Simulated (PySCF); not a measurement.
Delta-SCF ions had no search for a lower state. Excitations are Tamm–Dancoff values on a coarser integration grid. The basis has no diffuse functions, so Rydberg states are missing or too high.

Cartesian coordinates (Å):
```xyz
8

O     -0.4951     0.3915     1.4350
S     -0.0526     0.0417     0.1527
O      0.2841     1.1949    -0.7824
O      1.2149    -0.7986     0.0830
O     -1.0180    -0.7765    -0.6936
H     -0.3332     1.9496    -0.7249
H      1.9025    -0.5394     0.7265
H     -1.5026    -1.4633    -0.1962
```
Charge +1, spin multiplicity 1.

Question: What adiabatic electron affinity (no zero-point term), LUMO, electron reorganisation energy (four-point), T1 excitation (TDA), S1 excitation (TDA), vertical ionisation energy (Delta-SCF), vertical electron affinity (Delta-SCF) and HOMO does PBE-D3(BJ)/def2-TZVP // PBE0-D3(BJ)/def2-TZVP run with PySCF give?

Answer: 
adiabatic electron affinity (no zero-point term): 6.55 eV
LUMO: -6.62 eV
electron reorganisation energy (four-point): 4.747 eV
T1 excitation (TDA): 7.90 eV
S1 excitation (TDA): 8.20 eV
vertical ionisation energy (Delta-SCF): 18.50 eV
vertical electron affinity (Delta-SCF): 4.12 eV
HOMO: -14.69 eV
